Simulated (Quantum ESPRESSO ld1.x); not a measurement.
Th, 90 electrons, occupied as [Rn] 6d2 7s2 (the NIST ground configuration). All-electron calculation, Dirac Kohn-Sham, PBE, spin-unpolarised, spherical densities, point nucleus; open shells are shared between the two j in proportion to 2j + 1. Program: ld1.x of Quantum ESPRESSO 7.5.

Normalised radial functions P(r) = r R(r) (large component), r in bohr:

```
   r/bohr * 5d5/2, o 6d3/2 (the largest magnitude, 1.09, reaches the edge; | marks zero, & curves that meet)
 0.003241                             &
 0.005238                             &
 0.008398                             &
  0.01357                             &
  0.02193                             o*
  0.03544                             |o  *
  0.05728                             |  o    *
  0.09257                             |  o       *
   0.1496                             o  *
   0.2418               *         o   |
   0.3907                     *      o|
   0.6314                             |      o              *
     1.02                             | o                        *
    1.636                  o          |        *
    2.644              o              |*
    4.272                    o        *
    6.905                          o  *
    11.16                             &
```

5d5/2: eigenvalue -87.638 eV, 2 radial nodes at r = 0.163, 0.449 bohr, <r> = 0.942 bohr, 90 % of the charge inside 1.37 bohr. 6d3/2: eigenvalue -3.397 eV, 3 radial nodes at r = 0.157, 0.424, 1.11 bohr, <r> = 3.06 bohr, 90 % of the charge inside 4.74 bohr.

Timing: the calculation behind this took 1 s of wall time on one thread of Intel Xeon at 2.6 GHz. The host was shared, so the time is rough.
